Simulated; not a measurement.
Consider the ligand exchange at a B–C bond: `NBCF` + `NC=O` → `NBNC=O` + `CF`.

Calculated with an electronic-structure code (gas phase, PBE0-D4/def2-TZVP geometries, no zero-point term in ΔE). CBS: MP2 limit from def2 TZ/QZ plus the TZ coupled-cluster correction, frozen cores. This one scheme is used for every species. Functionals use def2-TZVPP. One conformer a species, not always the lowest.

```
       level  ΔE (kJ/mol)
      PBE-D4        -64.2
     BLYP-D4        -68.5
      B97M-V        -69.3
MP2/def2-SVP        -80.2
```

Question: What does CCSD(T)/CBS give? (Estimate.)

Answer: the program gave: -72.7 kJ/mol. The listed levels differ from it by 8.5, 4.2, 3.4, -7.5 kJ/mol.

Question: What do rigid-rotor, harmonic-oscillator terms from PBE0-D4/def2-TZVP frequencies (298.15 K, 1 bar) make of the CCSD(T)/CBS value? (Best estimate.)

Answer: The calculation gave: ΔZPE = +2.0 kJ/mol, ΔH = -70.4 kJ/mol, ΔS = -13 J/(mol·K), ΔG = -66.6 kJ/mol.

Largest T1 diagnostic among the species: 0.016.

Leaving LDA and LC-ωPBE aside and taking each functional with its dispersion term where it has one, the values, not all of them listed here, spread over 10.4 kJ/mol, from BHLYP-D4 to PBE-D4. At CCSD(T), def2-SVP lies −6.3 kJ/mol from the extrapolated value and def2-TZVPP −1.6 kJ/mol.

CCSD(T)/CBS has its own doubt, a few kJ/mol and more with outer-core shells, so smaller differences from it don't rank the levels.

Wall-clock times of runs on species here (5 to 10 atoms): BLYP-D4/def2-TZVPP single point (4 runs), 0.3 to 4.7 s each; PBE0-D4/def2-TZVP vibrational analysis (4 runs), 7 s to 4.6 min each. They ran on 2 to 4 threads of various AMD EPYC and Arm Neoverse processors (where recorded). Some hosts were shared with other jobs. The program was a development build.
